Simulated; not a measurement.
Reactions of `[SiH3]C(Br)Br`.

Isolated molecules relaxed with PBE0-D4/def2-TZVP; ΔE leaves out vibrations. CCSD(T)/CBS adds triple-zeta CCSD(T) − MP2 to the extrapolated MP2 energy (def2 sets, frozen cores). This one scheme is used for every species, atoms too. Functionals use def2-TZVPP. Open shells (•) are unrestricted, without spin–orbit coupling. Spin–orbit coupling would lower the free atoms: a little for C, Si; clearly for Br. def2 core potentials past Kr. Bonds to Br, I, Te are less sure, by a few kJ/mol each and by 10 to 20 or more in all where they break to atoms, as the def2 sets lack core-valence functions. Scalar relativity is left out up to krypton. One conformer a species, not always the lowest.

| reaction | PBE-D4 (kcal/mol) | CCSD(T)/CBS(def2) (kcal/mol) |
| --- | --- | --- |
| `[SiH3]C(Br)Br` → 2 Br• + C• + 4 H• + Si• | 563.7 | 561.0 |
| `[SiH3]C(Br)Br` → `Br[CH]Br`• + `[SiH3]`• | 79.8 | 87.3 |
| `[SiH3]C(Br)Br` + HBr → `BrC(Br)Br` + SiH₄ | 16.1 | 18.3 |
| `[SiH3]C(Br)Br` + `[CH3][AlH][TeH]` → `[CH3][AlH][Te][SiH3]` + `BrCBr` | -16.7 | -15.7 |
| `[SiH3]C(Br)Br` + `N=C1C[SiH2]1` → `[SiH3]/N=C1\C[SiH2]1` + `BrCBr` | -8.7 | -8.3 |
| `[SiH3]C(Br)Br` → `BrCBr` + `[SiH2]` | 56.0 | 56.2 |
| `[SiH3]C(Br)Br` + `F[SiH2]C(F)Cl` → `F[SiH2]C(F)[SiH3]` + `ClC(Br)Br` | 7.9 | 9.3 |
| `[SiH3]C(Br)Br` + `CC(O)O[SiH3]` → `OC([SiH3])O[SiH3]` + `CC(Br)Br` | 4.7 | 6.5 |
| `[SiH3]C(Br)Br` + HI → `BrC(Br)I` + SiH₄ | 14.1 | 14.8 |
| `[SiH3]C(Br)Br` + `C=C[SiH](C)O` → `C=C[SiH](C)O[SiH3]` + `BrCBr` | -23.5 | -26.0 |

Largest T1 diagnostic: 0.015, for `[SiH3]`•.

Wall times of runs on species here (2 to 16 atoms): PBE-D4/def2-TZVPP single point (22 runs), 0.3 to 7 s each on 2 to 4 threads, plus one NVIDIA H100 GPU for one of the runs; CCSD(T)/def2-TZVPP single point (22 runs), 0.35 s to 5.8 min each on 2 to 4 threads, plus one NVIDIA H100 GPU for one of the runs. They ran on various AMD EPYC, Arm Neoverse and Intel Xeon processors (where recorded). Some hosts and some GPUs were shared with other jobs. The program was a development build.
